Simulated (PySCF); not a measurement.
Unrelated species, one level of theory. Method used: TDDFT PBE0/def2-SVPD, vertical, gas phase, core orbitals frozen in the response in PySCF. Geometries: GFN2-xTB; one conformer of each isolated species. Triplets are in the Tamm–Dancoff approximation. Ions are computed without counter-ions or solvent.

Problem. Rank by computed lowest triplet energy, highest first.
A. `CS(=O)(=O)[N-]S(=O)(=O)Cl`
B. `[H]/N=C(\C)CC#C`
C. `C#C/C=N\CC`
D. `Cn1cccc1`
E. `CCO[Si@H](N)CC`
F. `C=C/C=C/CCF`

Solution. E (6.23 eV), A (5.25 eV), B (4.52 eV), D (4.38 eV), C (3.52 eV), F (3.17 eV).

```csv
SMILES,T1 (eV),f (S1),gap (eV),S1 (eV),first f ≥ 0.01 (nm),S1 mainly
CCO[Si@H](N)CC,6.23,0.025,7.84,6.55,189,H→L (84%)
CS(=O)(=O)[N-]S(=O)(=O)Cl,5.25,0.003,6.94,5.44,180,H→L (93%)
[H]/N=C(\C)CC#C,4.52,0.006,7.21,5.33,186,H→L (91%)
Cn1cccc1,4.38,0.000,6.80,5.75,196,H→L (97%)
C#C/C=N\CC,3.52,0.003,6.11,4.31,214,H→L (98%)
C=C/C=C/CCF,3.17,0.844,5.88,5.73,216,H→L (97%)
```

H and L stand for HOMO and LUMO.

- `CCO[Si@H](N)CC`: Löwdin shares by element: HOMO nitrogen 48%, silicon 14%, hydrogen 10% or more, carbon 9% or more (atoms not listed hold the other 19%); LUMO silicon 25%, hydrogen 22% or more, nitrogen 9% (atoms not listed hold the other 45%).
- `CS(=O)(=O)[N-]S(=O)(=O)Cl`: Löwdin shares by element: HOMO nitrogen 46%, oxygen 33% or more, sulfur 5% or more (atoms not listed hold the other 16%); LUMO chlorine 48%, sulfur 25% or more, oxygen 15% or more.
- `[H]/N=C(\C)CC#C`: Löwdin shares by element: HOMO nitrogen 48%, carbon 27% or more (atoms not listed hold the other 25%); LUMO carbon 43% or more, nitrogen 31% (atoms not listed hold the other 26%).
- `Cn1cccc1`: Löwdin shares by element: HOMO carbon 83% or more (atoms not listed hold the other 17%); LUMO carbon 35% or more, hydrogen 32% or more (atoms not listed hold the other 33%).
- `C#C/C=N\CC`: Löwdin shares by element: HOMO nitrogen 59%, carbon 24% or more, hydrogen 6% or more; LUMO carbon 58% or more, nitrogen 29%.
- `C=C/C=C/CCF`: Löwdin shares by element: HOMO carbon 83% or more (atoms not listed hold the other 17%); LUMO carbon 78% or more (atoms not listed hold the other 22%).

Run times: 6 timed runs behind this (TDDFT PBE0/def2-SVPD; inputs of 12 to 20 atoms) took 17 to 66 s of wall time each (median 21 s), on one thread of various AMD EPYC, Arm Neoverse and Intel Xeon processors (where recorded). Some hosts were shared, so the times are rough.
